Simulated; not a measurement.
Computed with an electronic-structure code on PBE0-D4/def2-TZVP structures; ΔE is electronic, products minus reactants. CBS: MP2 limit from def2 TZ/QZ plus the TZ coupled-cluster correction, frozen cores. This one scheme is used for every species. Functionals use def2-TZVPP. Each species was taken in one conformer, which may not be the lowest.

`OCC[SiH2]O` + `CO[SiH2]N` → `CO[SiH2]N[SiH2]O` + ethanol  (ligand exchange at the Si–C bond)

```
             level  ΔE (kJ/mol)
              PBE0        -60.1
    MP2/def2-QZVPP        -67.4
SCS-MP2/def2-QZVPP        -68.7
      HF/CBS(def2)        -73.8
```

Question: What does CCSD(T)/CBS give? (Best estimate.)

Answer: the program gave: -66.4 kJ/mol. The listed levels differ from it by 6.3, -1.0, -2.3, -7.4 kJ/mol.

Largest T1 diagnostic among the species: 0.011.

In def2-TZVPP, CCSD(T) changes the Hartree–Fock value by +5.9 kJ/mol (the triples alone add +0.3 kJ/mol) and MP2 changes it by +5.4 kJ/mol. The D4 term adds −4.4 kJ/mol with B3LYP and −2.6 kJ/mol with PBE0; it sums over pairs of atoms, weighted by their polarisabilities, and B3LYP, whose exchange is more repulsive, gets the larger term.

B3LYP here is the variant with VWN-RPA as its local correlation; programs differ in this.

CCSD(T)/CBS has its own doubt, a few kJ/mol and more with outer-core shells, so smaller differences from it don't rank the levels.

Wall times of runs on species here (9 to 15 atoms): PBE0-D4/def2-TZVPP single point (4 runs), 2.2 to 3.6 s each on 2 to 4 threads, plus one NVIDIA H100 GPU for one of the runs; PBE0-D4/def2-TZVP vibrational analysis, 63 s on 2 threads. They ran on AMD EPYC 7R13 or Arm Neoverse V2 (where recorded). Some hosts and some GPUs were shared, and the program was a development build.
